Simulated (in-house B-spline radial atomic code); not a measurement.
Radial electron density of Sg⁶⁺, [Rn] 5f14. All numbers are computed (scalar-relativistic (X2C) TPSSh, spin-polarised, spherical fractional occupations, exact exchange averaged over the configuration; Fermi nucleus of rms radius 5.96664 fm) with a radial B-spline atomic code at the basis-set limit, not measured.

One-electron X2C: radii and densities carry no picture-change correction, so inner-shell <1/r> comes out high (for 1s by about 2 % at Z = 33, 5 % at 54, 10 % at 75, 30 % at 118) and <r> low.

Columns: r (bohr), 4πr²n(r) (electrons per bohr), bar.

```
0.000189    16.66 ###
0.000234    21.17 ####
 0.00029    26.61 #####
0.000359    33.09 #######
0.000446    40.94 ########
0.000552    50.07 ##########
0.000685    60.89 ############
0.000849    73.32 ###############
 0.00105    87.28 ##################
  0.0013    102.8 #####################
 0.00162      120 ########################
   0.002    136.9 ############################
 0.00248    153.5 ###############################
 0.00308    167.9 ##################################
 0.00382    178.2 ####################################
 0.00473    182.5 #####################################
 0.00587    179.6 ####################################
 0.00727    169.8 ##################################
 0.00902    155.5 ###############################
  0.0112    142.4 #############################
  0.0139    138.3 ############################
  0.0172    149.4 ##############################
  0.0213      175 ###################################
  0.0264    204.4 #########################################
  0.0327    218.9 ############################################
  0.0406    206.9 ##########################################
  0.0503    180.2 ####################################
  0.0623    170.4 ##################################
  0.0773    192.8 #######################################
  0.0958    215.1 ###########################################
   0.119    194.2 #######################################
   0.147    151.7 ##############################
   0.182    144.9 #############################
   0.226      164 #################################
    0.28      143 #############################
   0.348     88.7 ##################
   0.431    62.86 #############
   0.534    63.65 #############
   0.662    56.15 ###########
   0.821    39.44 ########
    1.02    25.54 #####
    1.26    15.36 ###
    1.56    7.197 #
    1.94    2.199 
     2.4   0.4188 
    2.98   0.0415 
    3.69 0.001904 
    4.58 3.272e-05
```

On this grid the curve has 5 maxima, near 0.00473, 0.0327, 0.0958, 0.226, 0.534 bohr.

The 6p down radial function P(r) = rR(r), positive near the nucleus:

| r (bohr) | P |
| --- | --- |
| 0.000234 | 0.001199 |
| 0.000359 | 0.002057 |
| 0.000552 | 0.003514 |
| 0.000849 | 0.006049 |
| 0.0013 | 0.01047 |
| 0.002 | 0.01839 |
| 0.00308 | 0.03241 |
| 0.00473 | 0.05627 |
| 0.00727 | 0.09469 |
| 0.0112 | 0.1492 |
| 0.0172 | 0.2051 |
| 0.0264 | 0.2151 |
| 0.0406 | 0.09719 |
| 0.0623 | -0.1575 |
| 0.0958 | -0.2811 |
| 0.147 | 0.07752 |
| 0.226 | 0.3905 |
| 0.348 | -0.2182 |
| 0.534 | -0.5004 |
| 0.821 | 0.5262 |
| 1.26 | 1.047 |
| 1.94 | 0.5082 |
| 2.98 | 0.07477 |
| 4.58 | 0.002112 |

Time and hardware: the run behind this needed 1.6 s on one thread (processor not recorded).
